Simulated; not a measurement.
`[TeH]C1O[SiH2]1` + `[BH2][SbH][SiH3]` → `[BH2][SbH][TeH]` + `[SiH3]C1O[SiH2]1`  (redistribution)

Program: an electronic-structure code. Geometries: PBE0-D4/def2-TZVP. ΔE: electronic, gas phase. CBS: MP2 limit from def2 TZ/QZ plus the TZ coupled-cluster correction, frozen cores. Functionals use def2-TZVPP. def2 core potentials past Kr. For Sb, Te outer-core shells are correlated without core-valence functions, which leaves a few kJ/mol of doubt a bond.

```tsv
level	ΔE (kJ/mol)
PBE-D4	-63.4
r2SCAN-D4	-69.4
B2PLYP	-72.9
r2SCAN	-69.6
MP2/def2-TZVPP	-66.6
CCSD/def2-TZVPP	-69.0
HF/CBS(def2)	-90.9
CCSD/CBS(def2)	-73.9
```

Question: What does CCSD(T)/CBS give? (An estimate is asked.)

Answer: Computed: -70.5 kJ/mol. The listed levels differ from it by 7.1, 1.1, -2.4, 0.9, 3.9, 1.5, -20.4, -3.4 kJ/mol.

Largest T1 diagnostic among the species: 0.015.

From PBE to PBE0 (25 % exact exchange), in def2-TZVPP and without D4, ΔE moves by −5.5 kJ/mol. In def2-TZVPP, CCSD(T) changes the Hartree–Fock value by +24.8 kJ/mol (the triples alone add +3.4 kJ/mol) and MP2 changes it by +23.8 kJ/mol.

CCSD(T)/CBS has its own doubt, a few kJ/mol and more with outer-core shells, so smaller differences from it don't rank the levels.

Wall-clock times of runs on species here (7 to 10 atoms): PBE-D4/def2-TZVPP single point (4 runs), 2 to 3.2 s each on 2 to 4 threads; PBE0-D4/def2-TZVP vibrational analysis (3 runs), 2 to 2.6 min each on 2 threads. They ran on various AMD EPYC and Arm Neoverse processors. The hosts were shared, and the program was a development build.
